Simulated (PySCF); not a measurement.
Intended: CH6ClNSi (SMILES CN[SiH2]Cl), singlet, geometry from GFN2-xTB, HF/6-31G, IEF-PCM(water) (PySCF).

The PySCF input:
```python
from pyscf import gto, scf, solvent

mol = gto.Mole()
mol.atom = '''
    Si    0.246306   -0.598643   -0.250509
    Cl    1.689676    0.538723    0.574088
    N    -1.188377    0.313626   -0.060902
    C    -2.483069   -0.105519   -0.540941
    H     0.488070   -0.755891   -1.682176
    H     0.281350   -1.899613    0.426153
    H    -1.259974    0.964214    0.707673
    H    -3.086254    0.764884   -0.804305
    H    -2.348372   -0.717646   -1.429317
    H    -3.030532   -0.695513    0.201564
'''
mol.basis = '6-31g'
mol.charge = 0
mol.spin = 0
mol.verbose = 3
mol.build()

mf = scf.RHF(mol)
mf = mf.PCM()
mf.with_solvent.method = 'IEF-PCM'
mf.with_solvent.eps = 1.78
mf.kernel()
```

What the program printed (banner, timings and long lists left out):

```
WARN: PCM is an experimental feature. It is still in testing.
Features and APIs may be changed in the future.

converged SCF energy = -844.142100323206
```

**Question.** Why isn't this the intended calculation, and what should change?

**Answer.** The optical dielectric constant of water was typed for the static one. The run ends without an error, but with the wrong result: -844.14210 Eh against -844.14736 Eh for the correct input (3.30 kcal/mol). Mend: 78.3553.
```diff
 mf.with_solvent.method = 'IEF-PCM'
-mf.with_solvent.eps = 1.78
+mf.with_solvent.eps = 78.3553
 mf.kernel()
```
